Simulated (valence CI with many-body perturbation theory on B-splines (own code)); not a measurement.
Results of a calculation; reference values are marked as such.
Level structure of Ds XLVIII

Level of theory: valence CI with perturbative core correlation (CI+MBPT): three valence electrons over a frozen Dirac-Fock core [Kr] 4d10 4f14, radial functions for each j: 11 s, 11 p, 10 d, 8 f, 5 g, 2 h, with the one-electron correlation potential Σ1, the two-electron term Σ2, the three-electron term Σ3, Breit, model QED; selected CI, second order for the rest, scaled by the run's own slope (own B-spline code, finite nucleus).

The last digits are not significant, and no measured levels were compared; by estimate large intervals hold to a few tenths of a per cent, small ones and those within an open d or f shell to about a per cent. The list stops below the first excitations out of the core. The start configuration was taken from a lighter ion of the sequence.

Levels 1 to 7 of 7, with energies above the lowest level, (5s^2 5p1/2) J=1/2. "Leading %" is the weight of the configuration and term that name the level; weights of strongly mixed levels are sums over their largest components and can fall short. In the jj column 3d3/2^4 stands for four electrons in 3d with j = 3/2.

```csv
No.,Configuration,Term,J,E (cm⁻¹),Leading %,Leading jj,g
1,5s²5p,²P°,1/2,0,100,5s^2 5p1/2 (100 %),0.658
2,5s5p²,⁴P,1/2,874700,49,5s 5p1/2^2 (100 %),2.061
3,5s²5p,²P°,3/2,1956400,100,5s^2 5p3/2 (100 %),1.329
4,5s5p²,⁴P,3/2,2733300,88,5s 5p1/2 5p3/2 (100 %),1.627
5,5s5p²,²D,5/2,2794600,64,5s 5p1/2 5p3/2 (99 %),1.337
6,5s5p²,²D,3/2,2867600,58,5s 5p1/2 5p3/2 (98 %),1.023
7,5s5p²,²P,1/2,2872600,68,5s 5p1/2 5p3/2 (100 %),1.297
```

The ionisation energy to 5s² ¹S0 of the next ion comes out as 2182.8 eV. All 7 levels together are meant to be complete up to 2973800 cm⁻¹.

Time and hardware: the run behind this took 1.7 min of wall time on one thread of Arm Neoverse V1. The host was shared, so the time is rough.
